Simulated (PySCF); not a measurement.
Species: InH2(NCO), CH2InNO.
SMILES: `O=C=[N][InH2]`

The closed-shell ground state was solved at several levels (PySCF, density fitting, gas phase). Geometry: PBE0-D3(BJ)/def2-SVP; no solvent, vibrations or thermal averaging. Atoms past krypton carry effective core potentials; spin–orbit coupling is left out.

```tsv
level	basis functions	total energy (Eh)	HOMO (eV)	LUMO (eV)	gap (eV)	dipole (D)
B3LYP/def2-SVPD	111	-359.3692	-7.64	-2.47	5.17	4.38
KT2/pcSseg-1 (def2-TZVP on In)	111	-363.2065	-6.51	-2.92	3.59	4.06
```

(1) Estimate the row for PBE0/pcSseg-1 (def2-TZVP on In), a basis of 111 functions; the other rows only guide the guess.

(2) Over all these levels, which gives the widest orbital gap and which the narrowest?

(3) How far do the dipole and the HOMO energy spread over the levels?

## Answers

(1) Total energy -359.2226 Eh, HOMO -7.78 eV, LUMO -2.13 eV, gap 5.65 eV, dipole 4.33 D.

(2) PBE0/pcSseg-1 (def2-TZVP on In) (global hybrid, 25 % exact exchange) has the widest, 5.65 eV, and KT2/pcSseg-1 (def2-TZVP on In) (GGA) the narrowest, 3.59 eV. The two share the basis. From the narrowest to the widest the HOMO moves by -1.27 eV and the LUMO by +0.79 eV.

(3) The dipole runs from 4.06 to 4.38 D (mean 4.26 D) and the HOMO from -7.78 to -6.51 eV.

Wall times with 6 atoms in the input: PBE0/pcSseg-1 In:def2-TZVP NMR shielding, 6.5 s; KT2/pcSseg-1 In:def2-TZVP NMR shielding, 8.8 s; TDDFT B3LYP/def2-SVPD, 28 s. They ran on one thread (processor not recorded). Each time covers all that its run computed.
